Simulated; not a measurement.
Results of a calculation; reference values are marked as such.
Problem. Level of theory: scalar-relativistic Kohn-Sham, LDA (Slater exchange, Perdew-Wang correlation), spin-polarised, spherical densities, finite nucleus; open shells are filled with parallel spins first (spin-orbit coupling, left out, can overturn this in heavy ions); Fermi nuclear charge, rms radius of each element as measured or else 0.836 A^(1/3) + 0.57 fm (a radial shooting solver on a logarithmic mesh with Libxc functionals). Response by self-consistent Sternheimer equations with the Hartree and adiabatic LDA kernel, the relativistic mass of each level held fixed and spin-orbit coupling left out. For heavy and open-shell atoms this level of theory can miss by tens of per cent. Rank U2+, Gd, Cd, Dy+, Th, Sb (NIST ground configurations) by static dipole polarisability, largest first.

Solution. Th 142.9, Gd 140.0, Dy+ 63.16, Sb 47.31, Cd 44.67, U2+ 26.58 bohr^3.

Run times: 6 timed runs behind this needed 2.3 to 4 s of wall time each (median 3.1 s), on one thread (processor not recorded).
